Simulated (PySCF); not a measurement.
NICS in isomers of C6H9NO.

NICS = −σ at a ghost point: NICS(0) at the centroid of the ring atoms, NICS(1) 1 Å to either side along the normal of their mean plane, zz for the tensor component along that normal. Level: GIAO PBE0/pcSseg-1 (PySCF, non-relativistic, gas phase) on the GFN2-xTB geometries, one conformer each. Atom numbers follow the mapped SMILES.

Question: Order these rings by mean NICS(1)zz, lowest (most negative) first (ppm).
A. ring C4–C5–C6–C7–O8 in `[CH3:1][N:2]([CH3:3])[c:4]1[cH:5][cH:6][cH:7][o:8]1`
B. ring C3–C4–C5–O6–C7 in `[CH3:1][NH:2][c:3]1[cH:4][cH:5][o:6][c:7]1[CH3:8]`
C. ring C4–N5–C6–C7–O8 in `[CH3:1][CH2:2][CH2:3][c:4]1[n:5][cH:6][cH:7][o:8]1`

Answer: C (-27.1), B (-24.0), A (-22.3).

```tsv
SMILES	ring	NICS(0)	NICS(1)	NICS(1)zz	HOMA	rms pucker (Å)	ring atoms with four or more neighbours
CCCc1ncco1	5-membered ring with N and O; formal bonds all aromatic	-11.1	-10.2	-27.1	0.45	0.00	0
CNc1ccoc1C	5-membered ring with O; formal bonds all aromatic	-12.3	-9.9	-24.0	0.42	0.00	0
CN(C)c1ccco1	5-membered ring with O; formal bonds all aromatic	-11.4	-9.0	-22.3	0.37	0.00	0
```

NICS(0) gives another order. The isotropic NICS(1) gives the same order. HOMA uses Krygowski's 1993 parameters. NICS(1) and NICS(1)zz are means over the two faces.

Timing: 3 timed runs behind this (PBE0/pcSseg-1 NMR shielding; inputs of 17 atoms) took 25 to 50 s of wall time each, on one thread of Arm Neoverse N1 or Arm Neoverse V2 (where recorded). Some machines were shared, so the times are rough.
